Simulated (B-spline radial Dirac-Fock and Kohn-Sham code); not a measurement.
# Th⁺ 6s: cross section and angular parameters

System: the Th⁺ ion, configuration [Rn] 6d1 7s2; threshold 58.23 eV (orbital energy of the model). The computed values come from a B-spline atomic structure program: Dirac-Hartree-Slater photoionisation with a Latter tail; cross sections with all multipoles, angular parameters from the dipole term and its interference with E2.

Input of the calculation (task.json; shells as n, l, electrons):

```json
{"items": [{
  "Z": 90,
  "q": 1,
  "cfg": [[1, 0, 2], [2, 0, 2], [2, 1, 6], [3, 0, 2], [3, 1, 6], [3, 2, 10], [4, 0, 2], [4, 1, 6], [4, 2, 10], [4, 3, 14], [5, 0, 2], [5, 1, 6], [5, 2, 10], [6, 0, 2], [6, 1, 6], [6, 2, 1], [7, 0, 2]],
  "A": 232,
  "rrms": 5.7848,
  "do": "xps",
  "hv": [60, 80, 126.0, 140.0, 150, 192.0, 207.0, 415.0, 600, 658.0, 786.0, 809.0, 878.0, 1000, 1020.0, 2000, 2200.0, 2660.0, 2800.0, 3090.0, 4000, 4180.0, 4780.0, 4950.0, 5060.0, 5210.0, 7260.0, 7540.0, 11800.0, 15000]
}]}
```

Launch: `python xray2_run.py task.json out`

For linearly polarised light dσ/dΩ = σ/(4π) [1 + β P₂(cos θ) + (δ + γ cos²θ) sin θ cos φ], with θ from the polarisation vector and φ the angle between the beam and the projection of the electron momentum on the plane normal to the polarisation.

| hν (eV) | σ (kb) | β | γ |
| --- | --- | --- | --- |
| 80 | 79.7 | -0.757 | -0.090 |
| 126 | 49.6 | 0.234 | -0.068 |
| 140 | 45.5 | 0.439 | -0.029 |
| 150 | 43.1 | 0.559 | -0.001 |
| 192 | 34.5 | 0.902 | 0.106 |
| 207 | 31.8 | 0.979 | 0.138 |
| 415 | 13.8 | 1.406 | 0.380 |
| 600 | 8.47 | 1.537 | 0.483 |
| 658 | 7.44 | 1.563 | 0.503 |
| 786 | 5.77 | 1.606 | 0.536 |
| 809 | 5.54 | 1.613 | 0.541 |
| 878 | 4.91 | 1.630 | 0.553 |
| 1000 | 4.05 | 1.655 | 0.568 |
| 1020 | 3.93 | 1.659 | 0.569 |
| 2000 | 1.38 | 1.754 | 0.532 |
| 2200 | 1.18 | 1.764 | 0.512 |
| 2660 | 0.869 | 1.783 | 0.461 |
| 2800 | 0.799 | 1.788 | 0.444 |
| 3090 | 0.678 | 1.796 | 0.408 |
| 4000 | ? | ? | ? |
| 4180 | 0.406 | 1.819 | 0.273 |
| 4780 | 0.322 | 1.828 | 0.206 |
| 4950 | 0.303 | 1.830 | 0.188 |
| 5060 | 0.292 | 1.831 | 0.176 |
| 5210 | 0.277 | 1.833 | 0.161 |
| 7260 | 0.154 | 1.851 | -0.012 |
| 7540 | 0.144 | 1.853 | -0.030 |
| 11800 | 0.0621 | 1.870 | -0.185 |
| 15000 | 0.0391 | 1.877 | -0.192 |

Question: Give the values at 4000 eV.

Answer: σ = 0.438 kb, β = 1.816, γ = 0.295. For an s subshell δ is negligible.
